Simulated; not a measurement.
Values are calculated unless marked as measured or tabulated.
Problem. Sg X, 97 electrons, occupied as [Hg] 5f(5/2: 6, 7/2: 7) 6p(1/2: 2, 3/2: 2) (not the ground configuration). Code: a radial shooting solver on a logarithmic mesh with Libxc functionals. Model: Dirac Kohn-Sham, relativistic LDA (MacDonald-Vosko exchange, VWN5 correlation), spin-unpolarised, spherical densities, finite nucleus; Fermi nuclear charge, rms radius 5.97 fm (estimated from 0.836 A^(1/3) + 0.57 fm). Some entries of the table are withheld. Estimate them.

| orbital | occ. | eigenvalue (hartree) | r(max) (bohr) |
|---|---|---|---|
| 1s1/2 | 2 | -6020.122 | 0.006129 |
| 2s1/2 | 2 | -1195.784 | 0.03868 |
| 2p1/2 | 2 | -1161.609 | 0.02617 |
| 2p3/2 | 4 | -874.1448 | 0.03707 |
| 3s1/2 | 2 | -318.9630 | 0.1104 |
| 3p1/2 | 2 | -302.7397 | 0.1010 |
| 3p3/2 | 4 | -233.9987 | 0.1222 |
| 3d3/2 | 4 | (1) | 0.09273 |
| 3d5/2 | 6 | (2) | 0.09811 |
| 4s1/2 | 2 | -91.47527 | 0.2441 |
| 4p1/2 | 2 | -83.72334 | 0.2386 |
| 4p3/2 | 4 | -64.55009 | 0.2782 |
| 4d3/2 | 4 | -52.43350 | (3) |
| 4d5/2 | 6 | -49.14065 | (4) |
| 4f5/2 | 6 | -33.09725 | 0.2261 |
| 4f7/2 | 8 | -32.14747 | 0.2306 |
| 5s1/2 | 2 | (5) | 0.4901 |
| 5p1/2 | 2 | -22.47900 | 0.4967 |
| 5p3/2 | 4 | -17.19932 | 0.5732 |
| 5d3/2 | 4 | -12.30666 | (6) |
| 5d5/2 | 6 | -11.52872 | (7) |
| 6s1/2 | 2 | -7.87161 | 0.9905 |
| 6p1/2 | 2 | -6.71880 | 1.047 |
| 5f5/2 | 6 | -5.87611 | 0.6910 |
| 5f7/2 | 7 | -5.72864 | 0.7046 |
| 6p3/2 | 2 | -5.61303 | 1.220 |

Solution. 
(1) 3d3/2 eigenvalue (hartree): -208.7470
(2) 3d5/2 eigenvalue (hartree): -196.1118
(3) 4d3/2 r(max) (bohr): 0.2640
(4) 4d5/2 r(max) (bohr): 0.2746
(5) 5s1/2 eigenvalue (hartree): -25.82770
(6) 5d3/2 r(max) (bohr): 0.5980
(7) 5d5/2 r(max) (bohr): 0.6209

Run time: the run behind this took 0.24 s (wall time) on one thread (processor not recorded).
